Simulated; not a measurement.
Reactions of `CS[Si](Cl)(Cl)Cl`.

Isolated molecules relaxed with PBE0-D4/def2-TZVP; ΔE leaves out vibrations. CCSD(T)/CBS adds triple-zeta CCSD(T) − MP2 to the extrapolated MP2 energy (def2 sets, frozen cores). This one scheme is used for every species, atoms too. For atomizations the MP2-based limit and the directly extrapolated one differ by several kJ/mol either way, and by 10 to 25 for some Ge, Se and Sn compounds, so smaller differences from it don't rank the levels. No spin–orbit coupling; open shells (•) take unrestricted orbitals. Spin–orbit coupling would lower the free atoms: a little for C, Cl, S, Si. Bonds to Br are less sure, by a few kJ/mol each and by 10 to 20 or more in all where they break to atoms, as the def2 sets lack core-valence functions. Scalar relativity is left out up to krypton. Each species was taken in one conformer, which may not be the lowest.

Question: Order these by ΔE at CCSD(T)/CBS, lowest first. (Best estimate.)
A. `CS[Si](Cl)(Cl)Cl` + `C=CS` → `C=CS[Si](Cl)(Cl)Cl` + CH₃SH
B. `CS[Si](Cl)(Cl)Cl` + H–F → `CS[Si](F)(Cl)Cl` + HCl
C. `CS[Si](Cl)(Cl)Cl` + `CCC` → `CC(C)[Si](Cl)(Cl)Cl` + CH₃SH
D. `CS[Si](Cl)(Cl)Cl` → C• + 3 Cl• + 3 H• + S• + Si•
E. `CS[Si](Cl)(Cl)Cl` + HBr → `Cl[Si](Cl)(Cl)Br` + CH₃SH
F. `CS[Si](Cl)(Cl)Cl` → Cl₂ + `CS[Si]Cl`
G. `CS[Si](Cl)(Cl)Cl` + `CBNC` → `CBN(C)C` + `S[Si](Cl)(Cl)Cl`

Answer: B (-43.4 kJ/mol), E (-19.4 kJ/mol), A (+10.3 kJ/mol), G (+21.5 kJ/mol), C (+53.0 kJ/mol), F (+503.6 kJ/mol), D (+3133.2 kJ/mol).

Largest T1 diagnostic: 0.014, for `CS[Si]Cl`.

Wall times of runs on species here (2 to 15 atoms): PBE0-D4/def2-TZVP relaxation (16 runs), 0.65 to 59 s each on 2 to 4 threads, plus one NVIDIA H100 GPU for 3 of the runs; PBE0-D4/def2-TZVP vibrational analysis (15 runs), 1.2 s to 4 min each on 2 to 4 threads, plus one NVIDIA H100 GPU for 2 of the runs. They ran on various AMD EPYC, Arm Neoverse and Intel Xeon processors (where recorded). Some hosts and some GPUs were shared, and the program was a development build.
